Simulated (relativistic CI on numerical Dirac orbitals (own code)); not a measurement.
## Sensitivity of the levels of Bk¹⁰⁺ to α and to the nuclear radius

Computed by Dirac-Coulomb-Breit CI, orbitals from a KLI potential per configuration, derivatives by finite differences, unscaled Slater integrals, QED left out (own radial code, finite nucleus).

Configuration list (outside the closed core [Xe] 4f14 5d10 6s2): 5f⁵6p². The list is cut by size and lacks configurations that can hold low levels.

With x = (α/α₀)² − 1 an excitation energy changes as ω = ω₀ + qx; K = 2q/ω₀ is the relative enhancement. Terms are leading LS components, so labels can repeat. The field-shift factor is F = δν/δ⟨r²⟩ for the transition from the lowest level.

Lowest level 5f⁵6p² ⁶H°5/2.

```
         Level  ω₀ (cm⁻¹)  q (cm⁻¹)      K  F (GHz/fm²)
 5f⁵6p² ⁶H°7/2     8513.3     10780   2.53         2.24
 5f⁵6p² ⁶F°5/2    14736.4      6840  0.928         2.45
 5f⁵6p² ⁶F°3/2    15466.4      9475   1.23         2.83
 5f⁵6p² ⁶H°9/2    15658.8     16650   2.13         3.91
 5f⁵6p² ⁶F°1/2    16627.2     12190   1.47         3.27
5f⁵6p² ⁶H°11/2    21208.3     18250   1.72         4.94
 5f⁵6p² ⁶F°7/2    22135.0     15100   1.36         4.34
5f⁵6p² ⁶H°13/2    25349.9     16680   1.32         5.48
5f⁵6p² ⁴I°15/2    26172.0      7816  0.597            5
 5f⁵6p² ⁶F°9/2    28510.3     18160   1.27         5.62
 5f⁵6p² ⁶F°5/2    30536.6     16680   1.09         5.69
5f⁵6p² ⁶F°11/2    33857.2     18930   1.12         6.34
5f⁵6p² ⁴M°15/2    33975.0     19530   1.15         7.31
 5f⁵6p² ⁴F°3/2    34788.2     17130  0.985         6.76
 5f⁵6p² ⁴I°9/2    35982.6     12890  0.716         6.32
5f⁵6p² ⁴L°13/2    36341.7     15840  0.872         6.52
5f⁵6p² ⁴K°11/2    36551.6     15610  0.854         6.62
 5f⁵6p² ⁴P°5/2    36786.4     13210  0.718         5.21
 5f⁵6p² ⁴G°7/2    39997.1     19540  0.977          7.7
5f⁵6p² ⁴M°17/2    41552.5     17020  0.819         7.99
 5f⁵6p² ⁴D°1/2    42003.0     12190  0.581          7.1
 5f⁵6p² ⁶P°3/2    42061.4     16050  0.763          5.3
 5f⁵6p² ⁴G°9/2    46288.1     18610  0.804         8.61
```

At this charge energies of transitions that change n are usually good to better than 1 %, and those within a shell (Δn = 0) to a few per cent. Terms inside the open d or f shell come out 10 to 20 % too wide with unscaled integrals. Levels and lines within the n = 5 or 6 shells can be off by up to 10 % or somewhat more, and those that change n by about 2 %, since core polarisation is missing.
